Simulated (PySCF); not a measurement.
A geometry optimisation, step by step.

Species: [Pt(PMe2H)Cl3]-, C2H7Cl3PPt (charge -1 and singlet state).
Bonds: Pt1–P2, Pt1–Cl12, Pt1–Cl13, Pt1–Cl14, P2–C3, P2–C4. Hydrogens: H5 on P2; H6, H7, H8 on C3; H9, H10, H11 on C4.

Method: PySCF 2.14.0, PBE0-D3(BJ)/def2-SVP geometry optimisation, gas phase, def2 core potentials past Kr; density fitting, grid level 1; the optimiser is geomeTRIC in internal coordinates, started from a GFN2-xTB structure with every atom displaced at random (about 0.03 Å). The frame can shift and turn from step to step; on so coarse a grid that alone can change the energy by a few meV, and forces under 0.02 eV/Å are noise.

Step 0: E = -52264.1488 eV, largest atomic force 7.906 eV/Å
```
atom  x, y, z in Å  |  force x, y, z in eV/Å
Pt1    -1.915    0.622    0.040   -0.992   2.153  -0.239
P2      0.239    0.417    0.019    1.037  -0.469  -0.842
C3      0.914   -0.555    1.371    3.894   2.447   0.772
C4      1.087   -0.390   -1.447   -7.888  -0.277   0.454
H5      1.087    1.528    0.054   -0.062   0.742   0.315
H6      0.740   -0.040    2.335   -0.215  -0.239  -0.205
H7      2.081   -0.664    1.281   -1.848   0.275   0.037
H8      0.537   -1.508    1.373   -1.538  -2.773   0.054
H9      0.489   -1.347   -1.487    0.702   0.487  -0.237
H10     0.776    0.195   -2.293    0.255   0.412  -0.838
H11     2.035   -0.541   -1.291    6.008  -0.753   0.749
Cl12   -1.722    2.989    0.139    0.128  -0.282   0.001
Cl13   -4.324    0.877   -0.004    0.542  -0.228   0.068
Cl14   -2.043   -1.626   -0.046   -0.023  -1.494  -0.088
```

Step 1: E = -52264.9801 eV, largest atomic force 1.033 eV/Å
```
atom  x, y, z in Å  |  force x, y, z in eV/Å
Pt1    -1.911    0.641    0.021   -0.262   0.481  -0.077
P2      0.262    0.441    0.022    0.536  -0.431  -0.234
C3      0.949   -0.529    1.409    0.507  -0.055   0.145
C4      1.003   -0.399   -1.455   -0.913   0.028   0.483
H5      1.055    1.620    0.099   -0.181   0.032   0.002
H6      0.734   -0.022    2.360   -0.199  -0.029  -0.007
H7      2.045   -0.629    1.330   -0.015   0.003  -0.081
H8      0.498   -1.531    1.406   -0.212   0.077  -0.021
H9      0.461   -1.356   -1.525    0.109  -0.035   0.056
H10     0.719    0.181   -2.342    0.298   0.095  -0.080
H11     2.077   -0.552   -1.327    0.255   0.038  -0.199
Cl12   -1.590    2.968    0.166   -0.135  -0.055   0.014
Cl13   -4.273    0.819   -0.002    0.090   0.027   0.024
Cl14   -2.049   -1.697   -0.120    0.122  -0.177  -0.023
```

Step 2: E = -52264.8822 eV, largest atomic force 0.721 eV/Å
```
atom  x, y, z in Å  |  force x, y, z in eV/Å
Pt1    -1.866    0.745    0.021   -0.372   0.246   0.014
P2      0.308    0.441    0.025    0.264   0.170   0.058
C3      0.958   -0.560    1.415   -0.179  -0.093   0.120
C4      0.963   -0.434   -1.444    0.291   0.131  -0.081
H5      1.124    1.604    0.100    0.103  -0.002  -0.039
H6      0.736   -0.044    2.359   -0.043   0.012   0.025
H7      2.038   -0.725    1.336    0.197  -0.025  -0.052
H8      0.412   -1.523    1.398    0.108   0.283  -0.030
H9      0.391   -1.370   -1.507    0.048  -0.004   0.052
H10     0.728    0.158   -2.342    0.144   0.015   0.039
H11     2.051   -0.636   -1.361   -0.272   0.111  -0.097
Cl12   -1.948    3.081    0.200    0.411  -0.223  -0.011
Cl13   -4.218    0.832   -0.002   -0.100  -0.219  -0.019
Cl14   -1.697   -1.611   -0.156   -0.599  -0.402   0.019
```

Step 3: E = -52264.9980 eV, largest atomic force 0.591 eV/Å
```
atom  x, y, z in Å  |  force x, y, z in eV/Å
Pt1    -1.892    0.691    0.021   -0.329   0.458  -0.045
P2      0.281    0.440    0.023    0.404  -0.149  -0.117
C3      0.949   -0.546    1.411    0.336  -0.061   0.135
C4      0.989   -0.414   -1.450   -0.517   0.041   0.283
H5      1.094    1.604    0.100   -0.070   0.060  -0.002
H6      0.740   -0.034    2.360   -0.166  -0.029  -0.003
H7      2.041   -0.672    1.330    0.029   0.001  -0.076
H8      0.464   -1.535    1.401   -0.135   0.158  -0.018
H9      0.428   -1.359   -1.518    0.080  -0.035   0.064
H10     0.724    0.171   -2.341    0.260   0.072  -0.037
H11     2.067   -0.594   -1.337    0.035   0.075  -0.172
Cl12   -1.767    3.034    0.169    0.147  -0.220  -0.005
Cl13   -4.253    0.828   -0.004    0.055  -0.088   0.009
Cl14   -1.885   -1.658   -0.123   -0.129  -0.282  -0.017
```

Step 4: E = -52265.0379 eV, largest atomic force 0.100 eV/Å
```
atom  x, y, z in Å  |  force x, y, z in eV/Å
Pt1    -1.901    0.674    0.017   -0.010   0.046   0.008
P2      0.285    0.434    0.026    0.094  -0.002   0.035
C3      0.967   -0.539    1.418    0.039  -0.009   0.014
C4      0.980   -0.404   -1.444   -0.063  -0.039   0.019
H5      1.067    1.618    0.098   -0.054   0.050  -0.015
H6      0.725   -0.028    2.360   -0.044  -0.023  -0.011
H7      2.059   -0.667    1.339   -0.015  -0.021  -0.019
H8      0.456   -1.514    1.397   -0.021   0.046   0.008
H9      0.439   -1.360   -1.509    0.016  -0.029   0.000
H10     0.728    0.185   -2.337    0.086   0.017   0.012
H11     2.067   -0.567   -1.362   -0.060   0.033  -0.060
Cl12   -1.680    2.995    0.178    0.021  -0.025   0.009
Cl13   -4.255    0.819    0.000   -0.005   0.003  -0.002
Cl14   -1.957   -1.690   -0.139    0.016  -0.047   0.002
```

Step 5: E = -52265.0414 eV, largest atomic force 0.051 eV/Å
```
atom  x, y, z in Å  |  force x, y, z in eV/Å
Pt1    -1.897    0.670    0.022    0.013  -0.038   0.004
P2      0.290    0.437    0.026    0.046  -0.017   0.013
C3      0.965   -0.539    1.419   -0.024   0.021  -0.010
C4      0.978   -0.401   -1.447    0.022  -0.028  -0.013
H5      1.057    1.632    0.095   -0.028   0.009  -0.010
H6      0.712   -0.030    2.359    0.001  -0.004   0.003
H7      2.054   -0.678    1.344    0.006  -0.020   0.003
H8      0.438   -1.505    1.392   -0.001   0.006  -0.004
H9      0.442   -1.360   -1.515    0.002   0.012   0.002
H10     0.735    0.194   -2.339    0.013   0.014   0.004
H11     2.066   -0.560   -1.377   -0.034   0.010  -0.003
Cl12   -1.661    2.986    0.188   -0.009   0.020   0.010
Cl13   -4.250    0.810    0.010   -0.016   0.016   0.000
Cl14   -1.946   -1.699   -0.135    0.009  -0.001   0.003
```

Step 6: E = -52265.0421 eV, largest atomic force 0.026 eV/Å
```
atom  x, y, z in Å  |  force x, y, z in eV/Å
Pt1    -1.895    0.666    0.027   -0.003  -0.026   0.000
P2      0.292    0.437    0.025    0.009  -0.007   0.001
C3      0.964   -0.541    1.418   -0.011   0.018  -0.009
C4      0.980   -0.397   -1.450    0.024  -0.002  -0.009
H5      1.052    1.636    0.092   -0.011   0.003  -0.001
H6      0.709   -0.033    2.358    0.009   0.001   0.001
H7      2.053   -0.687    1.346   -0.001  -0.011   0.004
H8      0.431   -1.503    1.387    0.000  -0.007  -0.003
H9      0.445   -1.356   -1.522   -0.006   0.006  -0.004
H10     0.740    0.203   -2.340   -0.006   0.007   0.003
H11     2.067   -0.554   -1.383   -0.009  -0.002   0.010
Cl12   -1.664    2.983    0.198   -0.002   0.002   0.006
Cl13   -4.250    0.808    0.018    0.002   0.004   0.002
Cl14   -1.941   -1.705   -0.132    0.006   0.014  -0.001
```

Step 7: E = -52265.0423 eV, largest atomic force under 0.02 eV/Å
```
atom  x, y, z in Å  |  force x, y, z in eV/Å
Pt1    -1.895    0.661    0.031   -0.007  -0.007  -0.003
P2      0.293    0.437    0.025   -0.007  -0.003  -0.005
C3      0.963   -0.543    1.415    0.000   0.005   0.001
C4      0.981   -0.391   -1.454    0.008   0.013  -0.001
H5      1.046    1.640    0.093    0.001   0.000   0.004
H6      0.710   -0.036    2.356    0.008   0.002   0.000
H7      2.051   -0.696    1.345    0.000  -0.003  -0.001
H8      0.426   -1.503    1.383   -0.001  -0.008  -0.001
H9      0.445   -1.349   -1.530   -0.005   0.004  -0.005
H10     0.743    0.214   -2.340   -0.007   0.002   0.000
H11     2.068   -0.550   -1.385    0.009  -0.007   0.008
Cl12   -1.667    2.978    0.213    0.000  -0.003   0.003
Cl13   -4.250    0.803    0.028    0.003  -0.003   0.003
Cl14   -1.935   -1.708   -0.136    0.000   0.007  -0.003
```

Question: Summarise the path.

Answer: The energy falls by 86.21 kJ/mol from step 0 to step 7; nine tenths of that is first reached at step 1. It rises by more than 0.2 meV at step 2. The largest force goes from 7.906 to under 0.02 eV/Å. Among the bonds C4–H11 changes most, from 0.973 to 1.101 Å; the atoms move by 0.090 Å rms after alignment.

Question: Follow the three bonds and two angles with the largest change from start to end.

Answer: 
```json
{"step": "0", "E above end (kJ/mol)": "86.21", "largest force (eV/Å)": "7.906", "C4–H11 (Å)": "0.973", "Pt1–Cl14 (Å)": "2.254", "C3–H8 (Å)": "1.025", "H10–C4–H11 (°)": "119.5", "C4–P2–H5 (°)": "95.0"}
{"step": "1", "E above end (kJ/mol)": "6.00", "largest force (eV/Å)": "1.033", "C4–H11 (Å)": "1.092", "Pt1–Cl14 (Å)": "2.347", "C3–H8 (Å)": "1.099", "H10–C4–H11 (°)": "115.0", "C4–P2–H5 (°)": "101.3"}
{"step": "2", "E above end (kJ/mol)": "15.44", "largest force (eV/Å)": "0.721", "C4–H11 (Å)": "1.109", "Pt1–Cl14 (Å)": "2.368", "C3–H8 (Å)": "1.107", "H10–C4–H11 (°)": "111.7", "C4–P2–H5 (°)": "103.2"}
{"step": "3", "E above end (kJ/mol)": "4.27", "largest force (eV/Å)": "0.591", "C4–H11 (Å)": "1.099", "Pt1–Cl14 (Å)": "2.353", "C3–H8 (Å)": "1.101", "H10–C4–H11 (°)": "114.1", "C4–P2–H5 (°)": "101.7"}
{"step": "4", "E above end (kJ/mol)": "0.43", "largest force (eV/Å)": "0.100", "C4–H11 (Å)": "1.102", "Pt1–Cl14 (Å)": "2.370", "C3–H8 (Å)": "1.101", "H10–C4–H11 (°)": "111.4", "C4–P2–H5 (°)": "102.4"}
{"step": "5", "E above end (kJ/mol)": "0.08", "largest force (eV/Å)": "0.051", "C4–H11 (Å)": "1.102", "Pt1–Cl14 (Å)": "2.375", "C3–H8 (Å)": "1.100", "H10–C4–H11 (°)": "110.3", "C4–P2–H5 (°)": "102.8"}
{"step": "6", "E above end (kJ/mol)": "0.02", "largest force (eV/Å)": "0.026", "C4–H11 (Å)": "1.101", "Pt1–Cl14 (Å)": "2.377", "C3–H8 (Å)": "1.100", "H10–C4–H11 (°)": "110.1", "C4–P2–H5 (°)": "102.8"}
{"step": "7", "E above end (kJ/mol)": "0.00", "largest force (eV/Å)": "under 0.02", "C4–H11 (Å)": "1.101", "Pt1–Cl14 (Å)": "2.376", "C3–H8 (Å)": "1.100", "H10–C4–H11 (°)": "110.1", "C4–P2–H5 (°)": "102.8"}
```

The cost below is that of the whole optimisation. The run took 2.1 min of wall time on one thread of an Arm Neoverse V2, no GPU, shared host with 32 logical CPUs at a one-minute load of 9.0, and the process peaked at 0.70 GiB of memory.
